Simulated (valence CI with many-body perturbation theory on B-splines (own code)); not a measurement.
Values are calculated unless marked as measured or tabulated.
# A CI+MBPT run for Pa XXVII

The program does CI of the valence electrons with many-body perturbation theory for a frozen closed Dirac-Fock core.

Command, and the settings that its task file holds:

```sh
python run_cv.py task.json out
```

```
atom Pa  Z=91  mass_number=231  rms_radius_fm=5.6995
core [Kr] 4d10 4f14
valence 5s2 5p4
avg = 1
basis = S
breit = 1
cap = 10000
capref = 1200
cscale = 1
de = 0.0
dress = 0
eps = 2e-08
extrap = 1
h = 0.27
hh = 1
l2 = 3
lcore = 6
maxit = 60
n2 = 5
natural = 1
nlev = 20
nno = [3, 3, 3, 2, 1]
nroot = 26
nsp = [3, 3, 2, 1, 0]
pt2 = 1
qed = 1
rpa = 1
s1 = 1
s2 = 1
s3 = 1
screen = 1
tol = 2e-05
whole = 1
```

Task: What became of the run, and why?

Result: It gave no result: the electrons of core and valence do not add up to the charge. The program said: "core and valence hold 66 electrons, the ion has 65".
